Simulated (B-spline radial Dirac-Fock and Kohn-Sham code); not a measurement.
**How the binding energies of Bh⁶⁵⁺ add up**

System: Bh⁶⁵⁺, 1s2 2s2 2p6 3s2 3p6 3d10 4s2 4p6 4d6 (predicted ground configuration); nuclear rms radius 5.9733 fm (A = 270).

These are calculated numbers from a radial B-spline solver; the model is Dirac-Fock ΔSCF + Breit + QED. Electron correlation is not included. Energies are counted from the vacuum level.

All terms are in eV, carry their sign (relaxation lowers the binding energy) and add up to the binding energy; ⟨r⟩ is the mean radius of the orbital in the initial state.

| subshell | −ε (Koopmans) | relaxation | Gaunt | retardation | self-energy | vacuum polarisation | binding energy | ⟨r⟩ (bohr) |
| --- | --- | --- | --- | --- | --- | --- | --- | --- |
| 1s | 174143.9 | -81.25 | -921.09 | 90.02 | -655.27 | 210.16 | 172786.5 | 0.011 |
| 2s | 37941.1 | -33.04 | -125.93 | 10.79 | -120.79 | 38.63 | 37710.7 | 0.044 |
| 2p1/2 | 36914.7 | -40.06 | -205.86 | 16.20 | -22.19 | 8.09 | 36670.9 | 0.035 |
| 2p3/2 | 28510.2 | -30.36 | -118.27 | 30.55 | -11.15 | -1.01 | 28379.9 | 0.047 |
| 3s | 12874.5 | -9.20 | -29.10 | 2.81 | -28.80 | 9.48 | 12819.7 | 0.115 |
| 3p1/2 | 12407.0 | -10.64 | -45.29 | 2.91 | -6.16 | 2.23 | 12350.0 | 0.106 |
| 3p3/2 | 10329.7 | -7.71 | -26.07 | 6.95 | -3.41 | -0.32 | 10299.1 | 0.127 |
| 3d3/2 | 9631.4 | -10.35 | -19.71 | 1.94 | 1.40 | -0.36 | 9604.3 | 0.109 |
| 3d5/2 | 9256.0 | -9.29 | -14.33 | 2.15 | 0.53 | -0.33 | 9234.8 | 0.115 |
| 4s | 5938.5 | -1.54 | -9.77 | 1.09 | -9.41 | 3.11 | 5921.9 | 0.233 |
| 4p1/2 | 5715.4 | -1.76 | -14.62 | 1.06 | -1.98 | 0.75 | 5698.8 | 0.228 |
| 4p3/2 | 5024.6 | -1.26 | -8.43 | 2.46 | -1.16 | -0.11 | 5016.1 | 0.259 |
| 4d | 4631.5 | -1.38 | -5.17 | 0.88 | 0.24 | -0.11 | 4625.9 | 0.255 |

For the deepest level, K (1s), the Breit terms make up -0.481 % of the binding energy, QED -0.258 % and orbital relaxation -0.047 %.

Spin-orbit splittings: 2p 8290.9 eV, 3p 2050.9 eV, 3d 369.6 eV, 4p 682.7 eV.

Going to the tabulated ground configuration of the next ion removes an electron from N4,5 (4d), computed at 4625.9 eV. NIST lists 4580 ± 30 eV as the ionisation energy of this species (theoretical), -45.94 eV from the computed value. Where a p, d or f shell is open in either ion the computed value averages over both j values and all terms, while the table refers to the lowest levels; that difference holds spin-orbit splitting (largest in heavy or highly charged ions), term energies where several electrons share open shells, and correlation, and it can reach 10 % or more.
